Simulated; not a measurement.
`[F][In]([F])[SeH]` + `OCC(F)(F)F` → `[F][In]([F])[O]CC(F)(F)F` + H₂Se  (ligand exchange at the In–Se bond)

Calculated with an electronic-structure code (gas phase, PBE0-D4/def2-TZVP geometries, no zero-point term in ΔE). CCSD(T)/CBS adds triple-zeta CCSD(T) − MP2 to the extrapolated MP2 energy (def2 sets, frozen cores). DFT in def2-TZVPP. def2 core potentials past Kr. For In, Se outer-core shells are correlated without core-valence functions, which leaves a few kJ/mol of doubt a bond. Scalar relativity is left out up to krypton. Each species was taken in one conformer, which may not be the lowest. Close contacts that the SMILES don't draw, and that count in the energies: F···In 2.52 Å in `[F][In]([F])[O]CC(F)(F)F`.

```csv
species,BHLYP-D4 energy (Eh)
`[F][In]([F])[SeH]`,-2792.00595
`OCC(F)(F)F`,-452.78849
`[F][In]([F])[O]CC(F)(F)F`,-842.02159
H₂Se,-2402.73586
```

Q: Work out ΔE.

A: ΔE = (-842.02159) + (-2402.73586) − (-2792.00595) − (-452.78849) = 0.03699 Eh = +1.01 eV. CCSD(T)/CBS gives +0.88 eV.

Largest T1 diagnostic among the species: 0.015.

In def2-TZVPP, CCSD(T) changes the Hartree–Fock value by −0.17 eV (the triples alone add −0.03 eV) and MP2 changes it by −0.11 eV. From BLYP to BHLYP (50 % exact exchange), in def2-TZVPP and without D4, ΔE moves by +0.05 eV.

Wall-clock times of runs on species here: PBE0-D4/def2-TZVP vibrational analysis (4 runs), 4.5 s to 2 min each. They ran on 2 to 4 threads of AMD EPYC 7R13 or AMD EPYC 9R45, plus one NVIDIA H100 GPU for one of the runs. Shared hosts and GPUs; development build.
